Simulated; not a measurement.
What each rung costs, and what it gives

The pair of F⁻ (SMILES [F-], atom 1) and CH6OSi (SMILES CO[SiH3], atoms 2–10), both closed shells, in one local arrangement (a lower one may exist), relaxed at PBE0-D4/def2-TZVPD:

```
10
angstrom
F -1.1445 -0.4693 -2.5599
C 0.3606 0.2013 1.4574
O 0.9307 0.2283 0.2086
Si -0.1605 -0.1327 -1.1735
H -0.4647 0.9343 1.5658
H 1.1083 0.4358 2.2320
H -0.0717 -0.7888 1.7081
H 1.0323 0.0644 -2.0683
H -1.0786 1.0120 -0.7874
H -0.5120 -1.4854 -0.5830
```

Interaction energies are counterpoise-corrected; the time is that of the whole pair.

Basis: as named in each row; cores frozen in the correlated methods. B3LYP uses VWN-RPA correlation. Extrapolation: Hartree–Fock as exp(−7.88 √X), correlation as X^−2.97.

Times are rough, for one single point on 4 threads of a shared host (Intel Xeon 6975P-C).

The estimate by CCSD(T) at an estimated basis limit (MP2 extrapolated from triple and quadruple zeta, plus CCSD(T) − MP2 in triple zeta) is -80.45 kcal/mol.

| method | basis | time (s) | interaction energy (kcal/mol) | method less estimate |
| --- | --- | --- | --- | --- |
| HF | STO-3G | under 1 | -58.57 | 21.88 |
| PBE-D4 | STO-3G | under 1 | -53.41 | 27.04 |
| SPW92 | def2-SVP | under 1 | -92.30 | -11.85 |
| B3LYP-D4 | 6-31G | under 1 | -67.00 | 13.45 |
| PBE-D4 | def2-SVP | under 1 | -84.36 | -3.91 |
| PBE0-D4 | def2-SVP | under 1 | -88.74 | -8.29 |
| PBE-D4 | def2-TZVPPD | 1 | -74.97 | 5.48 |
| wB97M-V | def2-SVP | 1 | -89.09 | -8.64 |
| CCSD(T) | def2-SVP | 2 | -82.78 | -2.33 |
| revPBE-D4 | def2-TZVPPD | 2 | -73.42 | 7.03 |
| BLYP-D4 | def2-TZVPPD | 2 | -71.35 | 9.10 |
| PBE0-D4 | def2-TZVPPD | 2 | -79.96 | 0.49 |
| B3LYP-D4 | def2-TZVPPD | 2 | -76.32 | 4.13 |
| HSE06-D4 | def2-TZVPPD | 2 | -79.93 | 0.52 |
| r2SCAN-D4 | def2-TZVPPD | 2 | -80.86 | -0.41 |
| B2PLYP | def2-TZVPPD | 4 | -75.95 | 4.50 |
| wB97X-V | def2-TZVPPD | 4 | -78.92 | 1.53 |
| B97M-V | def2-TZVPPD | 4 | -82.12 | -1.67 |
| wB97M-V | def2-TZVPPD | 4 | -79.84 | 0.61 |
| MP2 | def2-QZVPPD | 14 | -79.34 | 1.11 |
| CCSD(T) | def2-TZVPPD | 55 | -77.62 | 2.83 |

T1 diagnostic: at most 0.023.
